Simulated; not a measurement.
Reactions of C₃H₈BN, SMILES `BNCC=C`.

Isolated molecules relaxed with PBE0-D4/def2-TZVP; ΔE leaves out vibrations. CCSD(T)/CBS adds triple-zeta CCSD(T) − MP2 to the extrapolated MP2 energy (def2 sets, frozen cores). This one scheme is used for every species, atoms too. DFT in def2-TZVPP. B3LYP here is the variant with VWN-RPA as its local correlation; programs differ in this. No spin–orbit coupling; open shells (•) take unrestricted orbitals. Spin–orbit coupling would lower the free atoms: a little for B, C. Bonds to As are less sure, by a few kJ/mol each and by 10 to 20 or more in all where they break to atoms, as the def2 sets lack core-valence functions. Scalar relativity is left out up to krypton. One conformer a species, not always the lowest.

| reaction | CCSD(T)/CBS(def2) (eV) |
| --- | --- |
| `BNCC=C` → B• + 3 C• + 8 H• + N• | 53.36 |
| `BNCC=C` → `[BH2]`• + `C=CC[NH]`• | 6.30 |
| `BNCC=C` → `BNC(=C)C` | ? |
| `BNCC=C` + `O[SiH]([SiH3])Cl` → `BO[SiH]([SiH3])Cl` + `C=CCN` | 0.31 |
| `BNCC=C` + `OB(O)O` → `C=CCOB(O)O` + `BN` | 0.27 |
| `BNCC=C` + `OB[SiH3]` → `BBO` + `C=CCN[SiH3]` | ? |
| `BNCC=C` + `C#CC` → `BC#CC` + `C=CCN` | 1.09 |
| `BNCC=C` + CH₃OH → `BNCOC` + `C=C` | 0.31 |
| `BNCC=C` → `BNC=C` + `[CH2]` (triplet) | 4.34 |
| `BNCC=C` + `OC[AsH2]` → `B[AsH]CO` + `C=CCN` | ? |

Problem. Fill in the missing values. (Estimate.)

Solution. Computed: `BNCC=C` → `BNC(=C)C`: -0.32 eV; `BNCC=C` + `OB[SiH3]` → `BBO` + `C=CCN[SiH3]`: +1.18 eV; `BNCC=C` + `OC[AsH2]` → `B[AsH]CO` + `C=CCN`: +1.40 eV.

Largest T1 diagnostic: 0.015, for `C=CC[NH]`•.

Wall-clock times of runs on species here (3 to 14 atoms): PBE0-D4/def2-TZVPP single point (22 runs), 0.5 to 6 s each on 2 to 4 threads, plus one NVIDIA H100 GPU for one of the runs; PBE0-D4/def2-TZVP vibrational analysis (17 runs), 1.7 s to 4.2 min each on 2 to 4 threads. They ran on various AMD EPYC, Arm Neoverse and Intel Xeon processors (where recorded). Some hosts and some GPUs were shared, and the program was a development build.
